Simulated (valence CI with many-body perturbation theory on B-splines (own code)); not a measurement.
Results of a calculation; reference values are marked as such.
## Energy levels of Og67+

Level of theory: configuration interaction combined with many-body perturbation theory (CI+MBPT): five valence electrons over a frozen Dirac-Fock core [Kr] 4d10, radial functions for each j: 7 s, 7 p, 7 d, 7 f, 4 g, 2 h, with the one-electron correlation potential Σ1 (screened to all orders), the two-electron term Σ2, the three-electron term Σ3, Breit, model QED; selected single and double excitations, second order for the rest, scaled by the run's own slope (own B-spline code, finite nucleus).

The last digits are not significant, and no measured levels were compared; by estimate large intervals hold to a few tenths of a per cent, small ones and those within an open d or f shell to about a per cent. Among the levels kept, up to 980 cm⁻¹ of a level comes from second order outside the variational space, and about a tenth of that is noise between levels of different J, which matters for small intervals. Only levels of the ground parity were solved; by the run's estimate the other parity begins above the list, which can be wrong where configurations are misplaced. The start configuration was taken from a lighter ion of the sequence.

Levels 181 to 191 of 191, with energies above the lowest level, (4f5/2^5) J=5/2. "Leading %" is the weight of the configuration and term that name the level; weights of strongly mixed levels are sums over their largest components and can fall short. In the jj column 3d3/2^4 stands for four electrons in 3d with j = 3/2.

| No. | Configuration | Term | J | E (cm⁻¹) | Leading % | Second component | Leading jj |
| --- | --- | --- | --- | --- | --- | --- | --- |
| 181 | 4f5 | 4F° | 3/2 | 2079000 | 26 | 24 % 4f5 2D° | 4f5/2 4f7/2^4 (98 %) |
| 182 | 4f5 | 4F° | 5/2 | 2086000 | 26 | 24 % 4f5 2F° | 4f5/2 4f7/2^4 (97 %) |
| 183 | 4f5 | 2G° | 9/2 | 2088200 | 42 | 26 % 4f5 2H° | 4f5/2 4f7/2^4 (96 %) |
| 184 | 4f5 | 2D° | 5/2 | 2096300 | 52 | 26 % 4f5 2F° | 4f5/2 4f7/2^4 (87 %) |
| 185 | 4f5 | 2F° | 7/2 | 2099100 | 38 | 25 % 4f5 2G° | 4f5/2 4f7/2^4 (94 %) |
| 186 | 4f5 | 2I° | 13/2 | 2114200 | 40 | 38 % 4f5 2K° | 4f5/2 4f7/2^4 (98 %) |
| 187 | 4f5 | 2H° | 11/2 | 2122800 | 51 | 20 % 4f5 2I° | 4f5/2 4f7/2^4 (94 %) |
| 188 | 4f5 | 2P° | 1/2 | 2170300 | 79 | 21 % 4f5 4D° | 4f5/2 4f7/2^4 (97 %) |
| 189 | 4f5 | 2H° | 9/2 | 2174100 | 43 | 35 % 4f5 2G° | 4f5/2 4f7/2^4 (96 %) |
| 190 | 4f5 | 2P° | 3/2 | 2178200 | 47 | 31 % 4f5 2D° | 4f5/2 4f7/2^4 (87 %) |
| 191 | 4f5 | 2F° | 7/2 | 2181900 | 47 | 34 % 4f5 2G° | 4f5/2 4f7/2^4 (93 %) |

Where two levels of one J and parity lie close, their mixing, g and order are uncertain.

The run behind this took 4.1 min (wall time) on one thread of Intel Xeon at 2.3 GHz. The host was shared with other jobs, which can slow a run.
